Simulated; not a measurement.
All-electron atom: Mt in [Rn] 5f14 6d6 7s2 7p1 (a chosen configuration; the ground configuration is not known). Calculated with a radial shooting solver on a logarithmic mesh with Libxc functionals: Dirac Kohn-Sham, PBE, spin-unpolarised, spherical densities, finite nucleus; open shells are shared between the two j in proportion to 2j + 1; Fermi nuclear charge, rms radius 6.02 fm (estimated from 0.836 A^(1/3) + 0.57 fm).

Spin-orbit splittings of the eigenvalues, e(l+1/2) - e(l-1/2), with zeta = 2 splitting/(2l+1) and mean radii in bohr:

[
 {"shell": "2p", "occ.": "6", "splitting (eV)": "9296", "zeta (eV)": "6197", "<r> j=l-1/2": "0.03319", "<r> j=l+1/2": "0.04605"},
 {"shell": "3p", "occ.": "6", "splitting (eV)": "2233", "zeta (eV)": "1489", "<r> j=l-1/2": "0.1038", "<r> j=l+1/2": "0.1267"},
 {"shell": "3d", "occ.": "10", "splitting (eV)": "394.8", "zeta (eV)": "157.9", "<r> j=l-1/2": "0.1082", "<r> j=l+1/2": "0.1145"},
 {"shell": "4p", "occ.": "6", "splitting (eV)": "628.9", "zeta (eV)": "419.3", "<r> j=l-1/2": "0.2364", "<r> j=l+1/2": "0.2786"},
 {"shell": "4d", "occ.": "10", "splitting (eV)": "104.5", "zeta (eV)": "41.82", "<r> j=l-1/2": "0.2703", "<r> j=l+1/2": "0.2818"},
 {"shell": "4f", "occ.": "14", "splitting (eV)": "30.39", "zeta (eV)": "8.683", "<r> j=l-1/2": "0.2615", "<r> j=l+1/2": "0.2669"},
 {"shell": "5p", "occ.": "6", "splitting (eV)": "175.6", "zeta (eV)": "117.1", "<r> j=l-1/2": "0.4885", "<r> j=l+1/2": "0.5731"},
 {"shell": "5d", "occ.": "10", "splitting (eV)": "25.24", "zeta (eV)": "10.10", "<r> j=l-1/2": "0.6109", "<r> j=l+1/2": "0.6372"},
 {"shell": "5f", "occ.": "14", "splitting (eV)": "4.917", "zeta (eV)": "1.405", "<r> j=l-1/2": "0.7673", "<r> j=l+1/2": "0.7867"},
 {"shell": "6p", "occ.": "6", "splitting (eV)": "33.63", "zeta (eV)": "22.42", "<r> j=l-1/2": "1.079", "<r> j=l+1/2": "1.322"},
 {"shell": "6d", "occ.": "6", "splitting (eV)": "2.386", "zeta (eV)": "0.9543", "<r> j=l-1/2": "1.822", "<r> j=l+1/2": "1.973"},
 {"shell": "7p", "occ.": "1", "splitting (eV)": "2.268", "zeta (eV)": "1.512", "<r> j=l-1/2": "3.349", "<r> j=l+1/2": "4.720"}
]

The run behind this took 0.21 s of wall time on one thread (processor not recorded).
